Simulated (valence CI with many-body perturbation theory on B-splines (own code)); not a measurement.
# At54+ in three bases

Computed by relativistic CI+MBPT: three valence electrons over a frozen Dirac-Fock core [Ar] 3d10, radial functions for each j: 9 s, 9 p, 8 d, 6 f, 3 g, 1 h, with the one-electron correlation potential Σ1, the two-electron term Σ2, the three-electron term Σ3, Breit, model QED; selected CI, second order for the rest, scaled by the run's own slope (own B-spline code, finite nucleus).

No measured spectrum was set against this ion. As an estimate, large intervals hold to a few tenths of a per cent, small ones and those within an open d or f shell to about a per cent.

The reference run has the lowest level (4s^2 4p1/2) J=1/2 and an ionisation energy of 3389.28 eV. Its largest variational space holds 8661 state functions.

Levels are named by their leading jj configuration (3d3/2^4 stands for four electrons in 3d with j = 3/2), which in mixed levels can hold well under half, so a name can repeat and another be missing. Letters in brackets count levels of one name in rising energy.

Changed runs:
A. basis 6 s, 6 p, 5 d, 3 f, 1 g
B. basis 5 s, 5 p, 4 d, 2 f

Excitation energies of the reference run in cm⁻¹, and shifts in cm⁻¹:

```tsv
Level	Reference	A	B
(4s 4p1/2^2) J=1/2	1021190	-13	+27
(4s^2 4p3/2) J=3/2	1662090	-50	-124
(4s 4p1/2 4p3/2) J=3/2 [a]	2546020	-214	-707
(4s 4p1/2 4p3/2) J=5/2	2631300	-77	-176
(4s 4p1/2 4p3/2) J=3/2 [b]	2747540	+8.7	+174
(4s 4p1/2 4p3/2) J=1/2	2766680	+10	+197
(4s^2 4d3/2) J=3/2	3287660	+126	+846
(4s^2 4d5/2) J=5/2	3617710	+58	+574
(4p1/2^2 4p3/2) J=3/2	3764050	-66	-105
(4s 4p1/2 4d3/2) J=3/2 [a]	4092340	-165	-361
(4s 4p1/2 4d3/2) J=5/2	4170220	-48	+115
(4s 4p3/2^2) J=5/2	4264790	-128	-291
Ionisation energy (eV)	3389.28	-0.028	-0.09
```

Time and hardware: 3 timed runs behind this took 30 to 49 s of wall time each, on one thread of Arm Neoverse N1. The hosts were shared with other jobs.
